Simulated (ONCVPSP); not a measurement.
# Scattering properties, ONCV potential for aluminium (Al)

```
Element                 : aluminium
Generator               : ONCVPSP 4.0.1
Type                    : optimised norm-conserving Vanderbilt (ONCV)
Functional              : Wu-Cohen
Relativity              : scalar-relativistic
Frozen core             : [Ne]
Valence charge          : 3
Reference configuration : 3s2 3p1
Partial waves           : 3s: rc 2.05 bohr, ncon 4, nbas 8, qcut 2.9 1/bohr, 2 projectors, debl 0.4 Ha; 3p: rc 2.50 bohr, ncon 3, nbas 7, qcut 2.8 1/bohr, 1 projector; d scattering state at 0.31 Ha: rc 2.30 bohr, ncon 3, nbas 6, qcut 3.6 1/bohr, 2 projectors, debl 1.8 Ha
Local potential         : polynomial inside 1.55 bohr (lpopt 5, dvloc0 0 Ha)
Core correction         : Teter function, fcfact 3.25, rcfact 1.35
```

The phase is arctan(r·R′/R) of the radial function R(r), unwrapped; energies in Ha, scanned from -2 to 5 Ha. A pole is an energy at which the radial function vanishes at the test radius. The pseudo phase is shifted by a multiple of π to meet the all-electron one at the reference energy, and phase errors are pseudo minus all-electron; the curves can meet again beyond the range given. Levels narrower than the energy grid can be missing from the lists of poles.

| channel | radius (bohr) | reference energy (Ha) | poles, all-electron | poles, pseudo | unbroken range about the reference energy with phases within 0.05 rad | phase error 1 Ha above the reference energy (rad) |
| --- | --- | --- | --- | --- | --- | --- |
| s | 2.08 | -0.28 | 1.26 | 1.25, 3.56 | below 2.3 | -0.000 |
| p | 2.54 | -0.10 | 0.84, 4.40 | 0.77, 3.09 | below 1.1 | -0.031 |
| d | 2.33 | 0.31 | 1.46, 4.95 | 1.46, 4.95 | the whole range | -0.000 |

Note: no bound ghost flagged; GHOST(+) flagged for s at 86.8 eV.

Phases in the d channel:

| E (Ha) | all-electron | pseudo |
| --- | --- | --- |
| -1.98 | 1.307 | 1.306 |
| -1.80 | 1.292 | 1.291 |
| -1.62 | 1.274 | 1.273 |
| -1.44 | 1.253 | 1.252 |
| -1.26 | 1.227 | 1.226 |
| -1.08 | 1.195 | 1.194 |
| -0.90 | 1.154 | 1.154 |
| -0.72 | 1.100 | 1.099 |
| -0.54 | 1.024 | 1.023 |
| -0.36 | 0.910 | 0.910 |
| -0.18 | 0.729 | 0.728 |
| 0.00 | 0.417 | 0.417 |
| 0.18 | -0.081 | -0.081 |
| 0.36 | -0.620 | -0.620 |
| 0.54 | -0.987 | -0.987 |
| 0.72 | -1.204 | -1.204 |
| 0.90 | -1.339 | -1.339 |
| 1.08 | -1.433 | -1.433 |
| 1.26 | -1.504 | -1.504 |
| 1.44 | -1.564 | -1.565 |
| 1.62 | -1.620 | -1.621 |
| 1.80 | -1.678 | -1.678 |
| 1.98 | -1.746 | -1.746 |
| 2.16 | -1.835 | -1.835 |
| 2.34 | -1.976 | -1.976 |
| 2.52 | -2.248 | -2.250 |
| 2.70 | -2.865 | -2.874 |
| 2.88 | -3.705 | -3.716 |
| 3.06 | -4.141 | -4.148 |
| 3.24 | -4.337 | -4.341 |
| 3.42 | -4.443 | -4.447 |
| 3.60 | -4.510 | -4.513 |
| 3.78 | -4.557 | -4.560 |
| 3.96 | -4.593 | -4.595 |
| 4.14 | -4.622 | -4.624 |
| 4.32 | -4.646 | -4.647 |
| 4.50 | -4.667 | -4.668 |
| 4.68 | -4.686 | -4.686 |
| 4.86 | -4.704 | -4.704 |

Time and hardware: the ONCVPSP run behind this took 3.8 s on one thread (processor not recorded).
